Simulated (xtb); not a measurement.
xtb input (GFN2-xTB):

```bash
xtb mol.xyz --gfn 2 --sp --chrg -1 --uhf 0
```
mol.xyz:
```
4

Ge    -0.03010674    -0.04440254    -0.05546388
H      0.64973470    -0.63247593     1.29875633
H     -0.88408644     1.06107216     0.77554240
H      1.19776738     0.99228490    -0.29945444
```

End of the output:

```
         :::::::::::::::::::::::::::::::::::::::::::::::::::::
         ::                     SUMMARY                     ::
         :::::::::::::::::::::::::::::::::::::::::::::::::::::
         :: total energy              -3.617107505256 Eh    ::
         :: gradient norm              0.034299232255 Eh/a0 ::
         :: HOMO-LUMO gap              5.901020570098 eV    ::
         ::.................................................::
         :: SCC energy                -3.623636527779 Eh    ::
         :: -> isotropic ES            0.137412904100 Eh    ::
         :: -> anisotropic ES         -0.000898949697 Eh    ::
         :: -> anisotropic XC          0.001037175916 Eh    ::
         :: -> dispersion             -0.003719477463 Eh    ::
         :: repulsion energy           0.006529022523 Eh    ::
         :: add. restraining           0.000000000000 Eh    ::
         :: total charge              -1.000000000000 e     ::
         :::::::::::::::::::::::::::::::::::::::::::::::::::::

           -------------------------------------------------
          |                Property Printout                |
           -------------------------------------------------

    * Orbital Energies and Occupations

         #    Occupation            Energy/Eh            Energy/eV
      -------------------------------------------------------------
         1        2.0000           -0.2935292              -7.9873
         2        2.0000           -0.1631555              -4.4397
         3        2.0000           -0.1631555              -4.4397
         4        2.0000           -0.0981503              -2.6708 (HOMO)
         5                          0.1187082               3.2302 (LUMO)
         6                          0.1187082               3.2302
         7                          0.2958961               8.0517
         8                          0.3003826               8.1738
         9                          0.3003826               8.1738
        10                          0.4087203              11.1218
        11                          1.0747637              29.2458
        12                          1.0747637              29.2458
      -------------------------------------------------------------
                  HL-Gap            0.2168585 Eh            5.9010 eV
             Fermi-level            0.0102789 Eh            0.2797 eV

     #   Z          covCN         q      C6AA      α(0)
     1  32 Ge       2.644     0.017   222.234    29.102
     2   1 H        0.881    -0.339    30.768     8.683
     3   1 H        0.881    -0.339    30.768     8.683
     4   1 H        0.881    -0.339    30.768     8.683

 Mol. C6AA /au·bohr⁶  :        986.116228
 Mol. C8AA /au·bohr⁸  :      40064.640503
 Mol. α(0) /au        :         55.151105
Note: The following floating-point exceptions are signalling: IEEE_DENORMAL
normal termination of xtb

Wiberg/Mayer (AO) data.
largest (>0.10) Wiberg bond orders for each atom

 ---------------------------------------------------------------------------
     #   Z sym  total        # sym  WBO       # sym  WBO       # sym  WBO
 ---------------------------------------------------------------------------
     1  32 Ge   2.626 --     2 H    0.875     3 H    0.875     4 H    0.875
     2   1 H    0.885 --     1 Ge   0.875
     3   1 H    0.885 --     1 Ge   0.875
     4   1 H    0.885 --     1 Ge   0.875
 ---------------------------------------------------------------------------

Topologies differ in total number of bonds
Writing topology from bond orders to xtbtopo.mol

molecular dipole:
                 x           y           z       tot (Debye)
 q only:       -0.618      -0.912      -1.139
   full:       -0.363      -0.536      -0.669       2.367
molecular quadrupole (traceless):
                xx          xy          yy          xz          yz          zz
 q only:       -0.235       0.292      -0.003       0.364       0.537       0.238
  q+dip:       -0.155       0.192      -0.002       0.240       0.354       0.157
   full:        0.173      -0.215       0.002      -0.268      -0.395      -0.175

           -------------------------------------------------
          | TOTAL ENERGY               -3.617107505256 Eh   |
          | GRADIENT NORM               0.034299232255 Eh/α |
          | HOMO-LUMO GAP               5.901020570098 eV   |
           -------------------------------------------------

------------------------------------------------------------------------
------------------------------------------------------------------------
 total:
 SCF:
```

Whether it binds its extra electron was not tested at this geometry.
